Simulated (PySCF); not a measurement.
C3H7InO, SMILES C=[CH][InH][O]C. Atoms are numbered in the order given.

```xyz
12

In    -0.5300     0.1646     0.4609
H     -1.9231     0.8623     1.2049
C      0.9411    -1.3174     0.9969
C      1.9606    -1.6745     0.1896
H      0.8538    -1.8084     1.9839
H      2.7008    -2.4390     0.4932
H      2.1154    -1.2313    -0.8079
O     -0.3059     1.0210    -1.3759
C      0.7071     0.7285    -2.2988
H      0.7127    -0.3376    -2.6410
H      0.5680     1.3508    -3.2145
H      1.7383     0.9491    -1.9224
```

Geometry: PBE-D3(BJ)/def2-SVP. The structure was generated by enumeration; whether it is a known compound was not checked. The def2 effective core potentials stand for the cores of In; spin–orbit coupling is left out. The values are those of a single conformer.

Level of theory: PySCF with PBE-D3(BJ)/def2-SVP.

Frequencies are harmonic and unscaled.

A small imaginary wavenumber (i) marks a very flat motion, where grid noise or a shallow saddle decides the sign.

### Question
Estimate the vibrational spectrum. (Estimate from the structure and the level; the computed values follow.)

### Answer

```json
[
 {"mode": "1", "ν (cm⁻¹)": "11i", "IR (km/mol)": "0.6", "moving atoms (share of kinetic energy)": "H 57 %, C 40 %"},
 {"mode": "2", "ν (cm⁻¹)": "106", "IR (km/mol)": "2.9", "moving atoms (share of kinetic energy)": "C 62 %, H 20 %, In 10 %, O 8 %"},
 {"mode": "3", "ν (cm⁻¹)": "124", "IR (km/mol)": "6.1", "moving atoms (share of kinetic energy)": "H 51 %, O 32 %, C 15 %"},
 {"mode": "4", "ν (cm⁻¹)": "150", "IR (km/mol)": "4.2", "moving atoms (share of kinetic energy)": "H 57 %, O 27 %, C 14 %"},
 {"mode": "5", "ν (cm⁻¹)": "173", "IR (km/mol)": "0.9", "moving atoms (share of kinetic energy)": "C 46 %, H 27 %, O 23 %"},
 {"mode": "6", "ν (cm⁻¹)": "274", "IR (km/mol)": "18.8", "moving atoms (share of kinetic energy)": "C 55 %, In 19 %, H 18 %, O 8 %"},
 {"mode": "7", "ν (cm⁻¹)": "335", "IR (km/mol)": "4.8", "moving atoms (share of kinetic energy)": "H 94 %"},
 {"mode": "8", "ν (cm⁻¹)": "457", "IR (km/mol)": "56.1", "moving atoms (share of kinetic energy)": "H 72 %, C 25 %"},
 {"mode": "9", "ν (cm⁻¹)": "463", "IR (km/mol)": "110.6", "moving atoms (share of kinetic energy)": "H 91 %"},
 {"mode": "10", "ν (cm⁻¹)": "477", "IR (km/mol)": "1.4", "moving atoms (share of kinetic energy)": "C 61 %, H 20 %, O 15 %"},
 {"mode": "11", "ν (cm⁻¹)": "491", "IR (km/mol)": "32.1", "moving atoms (share of kinetic energy)": "O 51 %, C 21 %, In 16 %, H 13 %"},
 {"mode": "12", "ν (cm⁻¹)": "945", "IR (km/mol)": "25.9", "moving atoms (share of kinetic energy)": "H 72 %, C 28 %"},
 {"mode": "13", "ν (cm⁻¹)": "959", "IR (km/mol)": "8.3", "moving atoms (share of kinetic energy)": "H 88 %, C 12 %"},
 {"mode": "14", "ν (cm⁻¹)": "1004", "IR (km/mol)": "10.7", "moving atoms (share of kinetic energy)": "H 94 %"},
 {"mode": "15", "ν (cm⁻¹)": "1100", "IR (km/mol)": "163.0", "moving atoms (share of kinetic energy)": "O 45 %, C 43 %, H 12 %"},
 {"mode": "16", "ν (cm⁻¹)": "1126", "IR (km/mol)": "0.0", "moving atoms (share of kinetic energy)": "H 76 %, C 19 %"},
 {"mode": "17", "ν (cm⁻¹)": "1150", "IR (km/mol)": "21.1", "moving atoms (share of kinetic energy)": "H 66 %, C 22 %, O 12 %"},
 {"mode": "18", "ν (cm⁻¹)": "1205", "IR (km/mol)": "17.9", "moving atoms (share of kinetic energy)": "H 73 %, C 26 %"},
 {"mode": "19", "ν (cm⁻¹)": "1365", "IR (km/mol)": "6.7", "moving atoms (share of kinetic energy)": "H 84 %, C 16 %"},
 {"mode": "20", "ν (cm⁻¹)": "1418", "IR (km/mol)": "0.3", "moving atoms (share of kinetic energy)": "H 96 %"},
 {"mode": "21", "ν (cm⁻¹)": "1419", "IR (km/mol)": "1.0", "moving atoms (share of kinetic energy)": "H 96 %"},
 {"mode": "22", "ν (cm⁻¹)": "1423", "IR (km/mol)": "53.3", "moving atoms (share of kinetic energy)": "H 88 %, C 11 %"},
 {"mode": "23", "ν (cm⁻¹)": "1596", "IR (km/mol)": "3.4", "moving atoms (share of kinetic energy)": "C 84 %, H 16 %"},
 {"mode": "24", "ν (cm⁻¹)": "1767", "IR (km/mol)": "185.5", "moving atoms (share of kinetic energy)": "H 99 %"},
 {"mode": "25", "ν (cm⁻¹)": "2859", "IR (km/mol)": "125.7", "moving atoms (share of kinetic energy)": "H 97 %"},
 {"mode": "26", "ν (cm⁻¹)": "2913", "IR (km/mol)": "65.3", "moving atoms (share of kinetic energy)": "H 91 %, C 9 %"},
 {"mode": "27", "ν (cm⁻¹)": "2954", "IR (km/mol)": "73.3", "moving atoms (share of kinetic energy)": "H 91 %, C 9 %"},
 {"mode": "28", "ν (cm⁻¹)": "3035", "IR (km/mol)": "18.0", "moving atoms (share of kinetic energy)": "H 95 %"},
 {"mode": "29", "ν (cm⁻¹)": "3069", "IR (km/mol)": "15.6", "moving atoms (share of kinetic energy)": "H 92 %, C 8 %"},
 {"mode": "30", "ν (cm⁻¹)": "3140", "IR (km/mol)": "4.2", "moving atoms (share of kinetic energy)": "H 90 %, C 10 %"}
]
```
